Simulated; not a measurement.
Reactions of C2H8OSSn, SMILES `C[O][SnH2][S]C`.

Isolated molecules relaxed with PBE0-D4/def2-TZVP; ΔE leaves out vibrations. CBS: MP2 limit from def2 TZ/QZ plus the TZ coupled-cluster correction, frozen cores. This one scheme is used for every species. Functionals use def2-TZVPP. No spin–orbit coupling; open shells (•) take unrestricted orbitals. Elements past krypton have def2 core potentials. For Br, Sn outer-core shells are correlated without core-valence functions, which leaves a few kJ/mol of doubt a bond. Scalar relativity is left out up to krypton. One conformer a species, not always the lowest.

```json
{"reaction": "`C[O][SnH2][S]C` + `COCS` → `C[O][SnH2][SH]` + `COCSC`", "ωB97X-V (kJ/mol)": "-14", "MP2/CBS(def2) (kJ/mol)": "-13", "PBE0-D4 (kJ/mol)": "-13", "PBE-D4 (kJ/mol)": "-12", "CCSD(T)/CBS(def2) (kJ/mol)": "-13"}
{"reaction": "`C[O][SnH2][S]C` → `C[S][SnH3]` + `C=O`", "ωB97X-V (kJ/mol)": "128", "MP2/CBS(def2) (kJ/mol)": "143", "PBE0-D4 (kJ/mol)": "131", "PBE-D4 (kJ/mol)": "124", "CCSD(T)/CBS(def2) (kJ/mol)": "132"}
{"reaction": "`C[O][SnH2][S]C` + `C#C[SiH2]F` → `C[S][SnH3]` + `C#C[SiH](F)OC`", "ωB97X-V (kJ/mol)": "-99", "MP2/CBS(def2) (kJ/mol)": "-93", "PBE0-D4 (kJ/mol)": "-100", "PBE-D4 (kJ/mol)": "-92", "CCSD(T)/CBS(def2) (kJ/mol)": "-94"}
{"reaction": "`C[O][SnH2][S]C` + `CCCCl` → `C[S][SnH2][CH3]` + `COCCCl`", "ωB97X-V (kJ/mol)": "65", "MP2/CBS(def2) (kJ/mol)": "72", "PBE0-D4 (kJ/mol)": "62", "PBE-D4 (kJ/mol)": "64", "CCSD(T)/CBS(def2) (kJ/mol)": "68"}
{"reaction": "`C[O][SnH2][S]C` → `C[O]`• + `C[S][SnH2]`•", "ωB97X-V (kJ/mol)": "331", "MP2/CBS(def2) (kJ/mol)": "392", "PBE0-D4 (kJ/mol)": "308", "PBE-D4 (kJ/mol)": "307", "CCSD(T)/CBS(def2) (kJ/mol)": "353"}
{"reaction": "`C[O][SnH2][S]C` + `CC(=O)O` → `COC(C)=O` + `C[O][SnH2][SH]`", "ωB97X-V (kJ/mol)": "25", "MP2/CBS(def2) (kJ/mol)": "36", "PBE0-D4 (kJ/mol)": "31", "PBE-D4 (kJ/mol)": "31", "CCSD(T)/CBS(def2) (kJ/mol)": "29"}
{"reaction": "`C[O][SnH2][S]C` + `[OH][Zn][SH]` → `C[O][SnH2][OH]` + `C[S][Zn][SH]`", "ωB97X-V (kJ/mol)": "-8", "MP2/CBS(def2) (kJ/mol)": "-3", "PBE0-D4 (kJ/mol)": "-8", "PBE-D4 (kJ/mol)": "-5", "CCSD(T)/CBS(def2) (kJ/mol)": "-6"}
{"reaction": "`C[O][SnH2][S]C` + HBr → `C[O][SnH2][Br]` + CH₃SH", "ωB97X-V (kJ/mol)": "-55", "MP2/CBS(def2) (kJ/mol)": "-52", "PBE0-D4 (kJ/mol)": "-52", "PBE-D4 (kJ/mol)": "-48", "CCSD(T)/CBS(def2) (kJ/mol)": "-53"}
{"reaction": "`C[O][SnH2][S]C` + H₂ → `C[S][SnH3]` + CH₃OH", "ωB97X-V (kJ/mol)": "-1", "MP2/CBS(def2) (kJ/mol)": "15", "PBE0-D4 (kJ/mol)": "-7", "PBE-D4 (kJ/mol)": "2", "CCSD(T)/CBS(def2) (kJ/mol)": "7"}
{"reaction": "`C[O][SnH2][S]C` + `CS[Si]Cl` → `C[O][SnH]([Cl])[S]C` + `CS[SiH]`", "ωB97X-V (kJ/mol)": "15", "MP2/CBS(def2) (kJ/mol)": "14", "PBE0-D4 (kJ/mol)": "18", "PBE-D4 (kJ/mol)": "20", "CCSD(T)/CBS(def2) (kJ/mol)": "12"}
```

Largest T1 diagnostic: 0.019, for `C[O]`•.

Wall-clock times of runs on species here (2 to 13 atoms): PBE-D4/def2-TZVPP single point (26 runs), 0.1 to 4.5 s each on 2 to 4 threads, plus one NVIDIA H100 GPU for 2 of the runs; PBE0-D4/def2-TZVPP single point (26 runs), 0.05 to 5.5 s each on 2 to 4 threads, plus one NVIDIA H100 GPU for 2 of the runs; wB97X-V/def2-TZVPP single point (26 runs), 0.15 to 13 s each on 2 to 4 threads, plus one NVIDIA H100 GPU for 2 of the runs; CCSD(T)/def2-TZVPP single point (24 runs), 0.1 s to 7.6 min each on 2 to 4 threads, plus one NVIDIA H100 GPU for 6 of the runs; PBE0-D4/def2-TZVP relaxation (26 runs), 0.15 to 59 s each on 2 to 4 threads, plus one NVIDIA H100 GPU for 4 of the runs; PBE0-D4/def2-TZVP vibrational analysis (20 runs), 0.15 s to 4.4 min each on 2 to 4 threads. They ran on various AMD EPYC, Arm Neoverse and Intel Xeon processors (where recorded). Some hosts and some GPUs were shared, so the times are rough. The program was a development build.
